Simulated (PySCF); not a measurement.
C2H11NSi2 (SMILES N[SiH2]CC[SiH3]), singlet, at a GFN2-xTB geometry.

Here is a job for PySCF.
```python
from pyscf import gto, scf, dft

mol = gto.M(
    atom='''
Si   -2.33920697    0.40696831   -0.19435199
C    -1.07782044    0.06309123    1.18326422
C     0.35919076    0.48010764    0.86460279
Si    1.22920263   -0.56398299   -0.47654695
N     2.92643326   -0.27738911   -0.62092688
H    -3.68236232    0.13472088    0.32767948
H    -2.09047974   -0.44592645   -1.35701599
H    -2.26047480    1.81661749   -0.58990887
H    -1.40668039    0.58861709    2.08565423
H    -1.09263539   -1.00062512    1.43205087
H     0.36594253    1.53508750    0.57680823
H     0.95026771    0.41917847    1.78551879
H     0.69353611   -0.25493790   -1.80234174
H     1.12277895   -1.98222236   -0.12292729
H     3.52784249   -0.51538932    0.15108739
H     3.23907114    0.58561560   -1.03473370
''',
    basis='sto-3g',
    verbose=4,
    max_memory=1800,
)

mf = dft.RKS(mol)
mf.xc = 'camb3lyp'
mf = mf.density_fit(auxbasis='def2-universal-jkfit')
mf.kernel()
```

What does this run give for the HOMO energy, Mulliken (on the basis functions themselves) charges in atom order, number of basis functions, HOMO-LUMO gap, nuclear repulsion energy?


The HOMO energy comes out as -4.92 eV. The Mulliken (on the basis functions themselves) charges in atom order is Si1 0.57, C2 -0.30, C3 -0.31, Si4 0.75, N5 -0.60, H6 -0.13, H7 -0.13, H8 -0.13, H9 0.06, H10 0.06, H11 0.06, H12 0.06, H13 -0.14, H14 -0.14, H15 0.16, H16 0.16 and the number of basis functions is 44. The HOMO-LUMO gap is 14.56 eV and the nuclear repulsion energy comes out as 289.3677 Eh.
